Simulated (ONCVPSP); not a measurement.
## Which change was made? (Am, ONCV)

```json
{"Element": "americium", "Generator": "ONCVPSP 4.0.1", "Type": "optimised norm-conserving Vanderbilt (ONCV)", "Functional": "PBE", "Relativity": "scalar-relativistic", "Frozen core": "[Rn] 5f6", "Valence charge": "3", "Reference configuration": "6d1 7s2", "Partial waves": "7s: rc 3.05 bohr, ncon 4, nbas 8, qcut 1.9 1/bohr, 2 projectors, debl 0.7 Ha; p scattering state at 0.16 Ha: rc 3.55 bohr, ncon 4, nbas 7, qcut 2.5 1/bohr, 2 projectors, debl 2.2 Ha; 6d: rc 3.35 bohr, ncon 3, nbas 8, qcut 4.2 1/bohr, 1 projector", "Local potential": "polynomial inside 1.90 bohr (lpopt 2, dvloc0 3 Ha)", "Core correction": "Teter function, fcfact 5.25, rcfact 1.3"}
```

In the p channel the program set the typed energies aside and used 0.050, 2.250 Ha.

Cutoffs, loose and tight: the cutoffs (Ha) at which the residual kinetic energy of the hardest occupied pseudo-wave falls to 1 and 0.1 mHa per electron. They do not see the model core or the augmentation charge, which bear on the density cutoff. Test errors are all-electron minus pseudo excitation energies from the reference, over the configurations 6d1 7s1; 6d1 7s0; 6d1 7s1.5; 6d1 7s1 7p1; variants that change the core or the reference have their own tests.

The base gives: outcome: generated, projector energies reset by the program; cutoff, loose: 5.2 Ha; cutoff, tight: 8.3 Ha; bound ghosts: none; GHOST(+) flags above zero: s, p; largest test error (meV): -125.

**Question.** After one change the result is: outcome: generated, projector energies reset by the program; cutoff, loose: 5.2 Ha; cutoff, tight: 8.3 Ha; bound ghosts: none; GHOST(+) flags above zero: s, p; largest test error (meV): +64. Which change was it?
A. core correction Teter function, fcfact 3.9, rcfact 1.3
B. core correction Teter function, fcfact 1.5, rcfact 1.3
C. core correction Teter function, fcfact 2.8, rcfact 1.3

**Answer.** B. The others give: core correction Teter function, fcfact 2.8, rcfact 1.3 → outcome: generated, projector energies reset by the program; cutoff, loose: 5.2 Ha; cutoff, tight: 8.3 Ha; bound ghosts: none; GHOST(+) flags above zero: s, p; largest test error (meV): -16 | core correction Teter function, fcfact 3.9, rcfact 1.3 → outcome: generated, projector energies reset by the program; cutoff, loose: 5.2 Ha; cutoff, tight: 8.3 Ha; bound ghosts: none; GHOST(+) flags above zero: s, p; largest test error (meV): -64.

Timing: 4 timed runs behind this took 5.4 to 5.6 s of wall time each, on one thread (processor not recorded).
